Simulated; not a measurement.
Values are calculated unless marked as measured or tabulated.
Spin polarisation of the 5f11 shell in neutral einsteinium. Start: [Rn] 5f(up 5.5, down 5.5) 7s2; electrons of 5f are moved from spin down to spin up, other shells keep equal spins. Code: a radial shooting solver on a logarithmic mesh with Libxc functionals. Model: scalar-relativistic Kohn-Sham, PBEsol, spin-polarised, spherical densities, point nucleus.

moment (Bohr magnetons)  E - E(0) (eV)  e(5f up) (eV)  e(5f down) (eV)  7s down minus up (eV)  6p down minus up (eV)  6s down minus up (eV)
0                                0.000         -4.555           -4.555                  0.000                 0.000                  0.000
0.75                            -0.077         -4.757           -4.344                  0.032                  0.268                  0.386
1.5                             -0.309         -4.949           -4.125                  0.063                  0.536                  0.773
2.25                            -0.696         -5.132           -3.895                  0.095                  0.805                  1.160
3                               -1.237         -5.306           -3.657                  0.127                  1.074                  1.548

At moment 3 the spin-polarisation energy is -1.237 eV and the 5f exchange splitting 1.650 eV, that is 0.550 eV per Bohr magneton; E = -I m^2/4 would give I = 0.550 eV.

Cost: 5 timed runs behind this took 0.43 s of wall time each, on one thread (processor not recorded).
